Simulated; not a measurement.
Question: These are the eigenvalues of the occupied orbitals of an atom or ion with whole-number occupations (eV). Calculated with a radial shooting solver on a logarithmic mesh with Libxc functionals: Dirac Kohn-Sham, LDA (Slater exchange, Perdew-Zunger correlation), spin-unpolarised, spherical densities, finite nucleus; Fermi nuclear charge, rms radius of each element as measured or else 0.836 A^(1/3) + 0.57 fm.

| orbital | eigenvalue |
|---|---|
| 1s1/2 | -98312.49 |
| 2s1/2 | -17914.22 |
| 2p1/2 | -17252.24 |
| 2p3/2 | -14504.66 |
| 3s1/2 | -4416.356 |
| 3p1/2 | -4112.881 |
| 3p3/2 | -3491.585 |
| 3d3/2 | -2993.153 |
| 3d5/2 | -2862.950 |
| 4s1/2 | -1075.820 |
| 4p1/2 | -941.6429 |
| 4p3/2 | -785.2040 |
| 4d3/2 | -566.5698 |
| 4d5/2 | -537.4119 |
| 4f5/2 | -251.6849 |
| 4f7/2 | -244.6365 |
| 5s1/2 | -232.2428 |
| 5p1/2 | -183.3609 |
| 5p3/2 | -150.3411 |
| 5d3/2 | -79.9811 |
| 5d5/2 | -75.4853 |
| 6s1/2 | -51.1479 |
| 6p1/2 | -38.4795 |
| 6p3/2 | -33.5786 |

Which element is it, and in what charge state? The configuration may be excited. Open shells, if any, are shared by 2j + 1.

Answer: Z = 86, radon, charge +3: Rn3+ in [Hg] 6p3. The list shows which subshells hold electrons but not how many an open one holds; the 1s level, -3612.9 hartree, gives Z - s = 85.0 by -(Z - s)^2/2, which with screening and relativity narrows Z to a few neighbours, and the depths of the outer levels then fix element, charge and occupations together.

Cost: the run behind this took 0.14 s of wall time on one thread (processor not recorded).
